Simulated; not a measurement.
Reactions of `CC1=CC(C)=[O+][B-](O)(O)O1`.

Gas-phase electronic energies from the program, PBE0-D4/def2-TZVP geometries. CCSD(T)/CBS is the MP2 limit (def2-TZVPP, def2-QZVPP) plus CCSD(T) − MP2 in def2-TZVPP, frozen cores. This one scheme is used for every species, atoms too. For atomizations the MP2-based limit and the directly extrapolated one differ by several kJ/mol either way, and by 10 to 25 for some Ge, Se and Sn compounds, so smaller differences from it don't rank the levels. DFT in def2-TZVPP. Open shells (•) are unrestricted, without spin–orbit coupling. Spin–orbit coupling would lower the free atoms: a little for B, C, O. def2 core potentials past Kr. Bonds to Sn are less sure, by a few kJ/mol each and by 10 to 20 or more in all where they break to atoms, as the def2 sets lack core-valence functions. Each species was taken in one conformer, which may not be the lowest.

```tsv
reaction	CCSD(T)/CBS(def2) (kJ/mol)
`CC1=CC(C)=[O+][B-](O)(O)O1` → B• + 5 C• + 9 H• + 4 O•	8515
`CC1=CC(C)=[O+][B-](O)(O)O1` + HCl → `CC1=CC(C)=[O+][B-](O)(Cl)O1` + H₂O	11
`CC1=CC(C)=[O+][B-](O)(O)O1` + `[OH][Sn][OH]` → `CC1=CC(C)=[O+][Sn-]([OH])[O]1` + `OB(O)O`	-98
`CC1=CC(C)=[O+][B-](O)(O)O1` + H–F → `CC1=CC(C)=[O+][B-](O)(F)O1` + H₂O	-40
`CC1=CC(C)=[O+][B-](O)(O)O1` + `[OH][Al]([OH])[F]` → `CC1=CC(C)=[O+][Al-]([OH])([F])[O]1` + `OB(O)O`	?
```

Problem. Fill in the missing values. (Best estimate.)

Solution. Computed: `CC1=CC(C)=[O+][B-](O)(O)O1` + `[OH][Al]([OH])[F]` → `CC1=CC(C)=[O+][Al-]([OH])([F])[O]1` + `OB(O)O`: -163.3 kJ/mol.

Largest T1 diagnostic: 0.018, for `[OH][Sn][OH]`.

Wall-clock times of runs on species here (2 to 19 atoms): CCSD(T)/def2-QZVPP single point (4 runs), 0.75 to 11 s each on 2 threads, plus one NVIDIA H100 GPU for one of the runs; CCSD(T)/def2-TZVPP single point (11 runs), 0.25 to 55 s each on 2 to 5 threads, plus one NVIDIA H100 GPU for 6 of the runs. The processor was AMD EPYC 7R13 (where recorded). Some hosts and some GPUs were shared, and the program was a development build.
